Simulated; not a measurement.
Values are calculated unless marked as measured or tabulated.
Species: Mo I. Configuration: [Kr] 4d4 5s1 5d1 (not the ground configuration).

Level of theory: scalar-relativistic Kohn-Sham, PW91, spin-polarised, spherical densities, finite nucleus; open shells are filled with parallel spins first (spin-orbit coupling, left out, can overturn this in heavy ions); Fermi nuclear charge, rms radius 4.4091 fm (a radial shooting solver on a logarithmic mesh with Libxc functionals).

Energy parts (eV):
total: -110183.445
kinetic: 113604.897
electron-nucleus: -265256.049
Hartree: 44844.016
exchange-correlation: -3376.309

Orbitals (lengths in bohr, moments of r in powers of bohr; <r^-3> diverges for s and p1/2; r(max) is where P^2 peaks):
orbital  occ.  eigenvalue (eV)      <r^4>     <r^2>   r(max)   <r^-3>
1s up       1        -19831.44  7.207e-06  0.001669  0.02287        -
1s down     1        -19831.43  7.207e-06  0.001669  0.02287        -
2s up       1        -2806.947   0.001335   0.02785   0.1296        -
2s down     1        -2806.499   0.001335   0.02785   0.1296        -
2p up       3        -2510.355  0.0009568   0.02192   0.1036     2552
2p down     3        -2510.018  0.0009565   0.02192   0.1035     2552
3s up       1        -483.3259    0.06886    0.2108   0.3836        -
3s down     1        -483.0632    0.06877    0.2107   0.3836        -
3p up       3        -386.1495    0.07610    0.2159   0.3771    424.8
3p down     3        -385.8572    0.07592    0.2158   0.3772    424.6
3d up       5        -227.9975    0.08368    0.2076   0.3224    56.40
3d down     5        -227.5640    0.08320    0.2073   0.3226    56.38
4s up       1         -72.0522      2.924     1.389   0.9899        -
4s down     1         -69.5749      2.846     1.370   0.9850        -
4p up       3         -46.1725      4.835     1.743    1.072    60.47
4p down     3         -43.4159      4.710     1.717    1.065    62.11
4d up       4         -10.7221      29.12     3.849    1.361    4.109
5s up       1          -8.7012      182.4     10.84    2.689        -
4d down     0          -7.6127      29.13     3.864    1.344    4.188
5d up       1          -0.7971      19300     110.0    8.941  0.07915

The highest occupied level is 5d up at -0.797 eV. The configuration is held as typed, so some empty levels lie below it. Summed over all electrons, <r^2> = 153.4 bohr^2, which gives a Langevin (diamagnetic) susceptibility term of -121 x 10^-6 cm^3/mol. Spin moment in Bohr magnetons: 6. The spin density at the nucleus is 12.45 e/bohr^3 (1s 0.06, 2s -0.73, 3s 0.39, 4s -2.88, 5s 15.61).

Run time: the run behind this needed 0.26 s of wall time on one thread (processor not recorded).
